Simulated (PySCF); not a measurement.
Run record: excited-state job, `[O+]#[C-]->[Ta-](<-[C-]#[O+])(<-[C-]#[O+])(<-[C-]#[O+])(<-[C-]#[O+])<-[C-]#[O+]` ([Ta(CO)6]-).

Computed with TDDFT B3LYP/def2-SVPD, vertical, gas phase, core orbitals frozen in the response, def2 core potentials past Kr (PySCF 2.14.0, density-fitted response routines). Geometry: PBE0-D3(BJ)/def2-SVP. The command runs a driver script over a list of jobs; the input below is this job's line of settings and its coordinates in Å.

Command:
```bash
OMP_NUM_THREADS=1 python probes_run.py task.json out
```

Input:
```
{"job": {"kind": "uv", "xc": "B3LYP", "basis": "def2-SVPD", "ip": false, "nstates": 10}, "charge": -1, "multiplicity": 1}
Ta     0.003042    -0.003995     0.001871
C     -0.015263    -0.013144     2.131486
O     -0.028269    -0.018356     3.287740
C      0.019281     0.007473    -2.127823
O      0.029719     0.014934    -3.284077
C      2.132504    -0.003835     0.015969
O      3.288810    -0.003750     0.023961
C     -2.126677    -0.006693    -0.018121
O     -3.282899    -0.009384    -0.032091
C     -0.000815     2.125731     0.013865
O     -0.004647     3.282029     0.020719
C      0.006310    -2.133400    -0.004671
O      0.009544    -3.289730    -0.006620
```

Question: Estimate the output.

Answer: 
```
coarse grid: 71040 points
cycle   1  E = -734.7670472564  dE = -9.610e+00  |g| = 2.711e+00  |ddm| = 1.711e+01
cycle   2  E = -733.3559478153  dE =  1.411e+00  |g| = 3.279e+00  |ddm| = 1.562e+01
cycle   3  E = -736.3478438285  dE = -2.992e+00  |g| = 1.405e+00  |ddm| = 1.469e+01
cycle   4  E = -736.5495230197  dE = -2.017e-01  |g| = 9.448e-01  |ddm| = 1.563e+00
cycle   5  E = -736.7208899959  dE = -1.714e-01  |g| = 4.087e-02  |ddm| = 7.213e-01
cycle   6  E = -736.7212155328  dE = -3.255e-04  |g| = 1.869e-02  |ddm| = 1.221e-01
cycle   7  E = -736.7212010402  dE =  1.449e-05  |g| = 1.943e-02  |ddm| = 4.695e-02
cycle   8  E = -736.7213247212  dE = -1.237e-04  |g| = 2.175e-03  |ddm| = 2.472e-02
cycle   9  E = -736.7213259913  dE = -1.270e-06  |g| = 1.337e-04  |ddm| = 6.634e-03
final grid: 150056 points
cycle  10  E = -736.7211565711  dE = -5.098e-07  |g| = 3.503e-04  |ddm| = 3.714e-02
cycle  11  E = -736.7211564954  dE =  7.575e-08  |g| = 6.808e-04  |ddm| = 3.382e-03
cycle  12  E = -736.7211565933  dE = -9.794e-08  |g| = 1.849e-04  |ddm| = 7.823e-04
cycle  13  E = -736.7211566005  dE = -7.135e-09  |g| = 7.196e-05  |ddm| = 3.949e-04
cycle  14  E = -736.7211566017  dE = -1.186e-09  |g| = 2.810e-05  |ddm| = 1.393e-04
cycle  15  E = -736.7211566018  dE = -1.835e-10  |g| = 9.444e-06  |ddm| = 5.238e-05
converged SCF energy = -736.7211566018

Static polarisability (au): isotropic 176.430, principal 176.306 176.451 176.533

Singlet excitations
state   eV       nm        f      main configurations
  1   2.5852    479.6   0.00000   H->L 0.43, H-2->L+2 0.35
  2   2.5853    479.6   0.00000   H-1->L+2 0.23, H-1->L+1 0.20, H->L+1 0.16
  3   2.6889    461.1   0.00000   H-2->L+1 0.44, H-1->L 0.36, H->L 0.11
  4   2.6892    461.0   0.00000   H->L 0.27, H-2->L+2 0.26, H-1->L+2 0.21
  5   2.6893    461.0   0.00000   H->L+1 0.30, H-1->L+2 0.26, H-2->L+2 0.20
  6   2.7661    448.2   0.00000   H-2->L 0.33, H->L+2 0.31, H-1->L+1 0.31
  7   3.0305    409.1   0.01387   H->L+2 0.25, H-2->L+4 0.17, H-1->L+5 0.17
  8   3.0308    409.1   0.01384   H-2->L+3 0.18, H->L+5 0.17, H-2->L 0.14
  9   3.0311    409.0   0.01379   H-2->L 0.21, H-1->L+3 0.18, H->L+4 0.18
 10   3.1960    387.9   0.00000   H->L+3 0.34, H-1->L+4 0.33, H-2->L+5 0.32

Triplet excitations (Tamm-Dancoff, eV): 2.3743 2.3921 2.3924 2.3933
```

The SCF starts on a coarse grid where the log names one; the energy can jump when the final grid takes over, and dE then counts from the start density on the new grid. H and L stand for HOMO and LUMO; the number after each pair is its weight.

Question: Give S1 in cm⁻¹ and kJ/mol.

Answer: 2.5852 eV × 8065.54 = 20851 cm⁻¹; × 96.485 = 249.4 kJ/mol.

Summary of the converged run: HOMO -1.67 eV, LUMO 2.08 eV; lowest singlet 2.59 eV; lowest triplet 2.37 eV (Tamm–Dancoff); mean polarisability 176.4 au.

Atoms past krypton carry effective core potentials; spin–orbit coupling is left out.

Question: How long does this job take on an Arm Neoverse V1 with one thread, shared host with 32 logical CPUs at a one-minute load of 30? And the peak memory of the process?

Answer: About 2.5 min (density and orbital grids were written too), with 1.5 GiB resident at the peak, the Python interpreter and its libraries included.
Labels such as C1 count atoms from 1, the log's own numbers from 0.
